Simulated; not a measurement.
Reactions of C$_{3}$H$_{4}$FI (`CC(I)=CF`).

Calculated with an electronic-structure code (gas phase, PBE0-D4/def2-TZVP geometries, no zero-point term in ΔE). CCSD(T)/CBS is the MP2 limit (def2-TZVPP, def2-QZVPP) plus CCSD(T) − MP2 in def2-TZVPP, frozen cores. This one scheme is used for every species, atoms too. For atomizations the MP2-based limit and the directly extrapolated one differ by several kJ/mol either way, and by 10 to 25 for some Ge, Se and Sn compounds, so smaller differences from it don't rank the levels. Double bonds are as drawn, so ΔE can hold a change between cis and trans. DFT in def2-TZVPP. No spin–orbit coupling; open shells (•) take unrestricted orbitals. Spin–orbit coupling would lower the free atoms: a little for C, F; strongly for I. def2 core potentials past Kr. For I, Sn outer-core shells are correlated without core-valence functions, so the limit isn't a true one: a few kJ/mol of doubt a bond, and 10 to 20 or more in all where bonds break to atoms. Each species was taken in one conformer, which may not be the lowest.

```csv
reaction,B2PLYP (kcal/mol),ωB97M-V (kcal/mol),MP2/CBS(def2) (kcal/mol),CCSD(T)/CBS(def2) (kcal/mol)
`C/C(I)=C\F` → 3 C• + F• + 4 H• + I•,816.4,824.8,847.7,826.0
`C/C(I)=C\F` → `F/C=C\I` + `[CH2]` (triplet),105.0,107.8,111.8,107.9
`C/C(I)=C\F` + H–F → `C/C(F)=C\F` + HI,7.1,6.0,16.1,11.4
`C/C(I)=C\F` + HI → `FC=C(I)I` + CH₄,5.4,6.4,2.6,4.9
`C/C(I)=C\F` + H₂ → `C=C(C)I` + H–F,-23.6,-22.4,-26.9,-25.5
`C/C(I)=C\F` + `[NH2][Al]([F])[F]` → `C[NH][Al]([F])[F]` + `F/C=C\I`,13.4,13.7,16.2,14.7
`C/C(I)=C\F` + `[OH][SnH]([OH])[OH]` → `C[O][SnH]([OH])[OH]` + `F/C=C\I`,16.9,17.3,20.3,18.2
`C/C(I)=C\F` + H₂ → `F/C=C\I` + CH₄,-14.3,-13.3,-10.8,-12.3
`C/C(I)=C\F` → `FC1(I)CC1`,11.8,9.2,9.9,11.4
`C/C(I)=C\F` + H₂O → `C/C(I)=C/O` + H–F,-6.3,-5.9,-9.0,-7.2
```

Largest T1 diagnostic: 0.014, for `[OH][SnH]([OH])[OH]`.

Wall-clock times of runs on species here (2 to 11 atoms): PBE0-D4/def2-TZVPP single point (17 runs), 0.05 to 5 s each; B97M-V/def2-TZVPP single point (15 runs), 0.15 to 14 s each; MP2/def2-QZVPP single point (10 runs), 7.5 to 33 s each; PBE0-D4/def2-TZVP vibrational analysis (15 runs), 0.15 s to 3.8 min each. They ran on 2 to 4 threads of various AMD EPYC, Arm Neoverse and Intel Xeon processors (where recorded). Some hosts were shared, and the program was a development build.
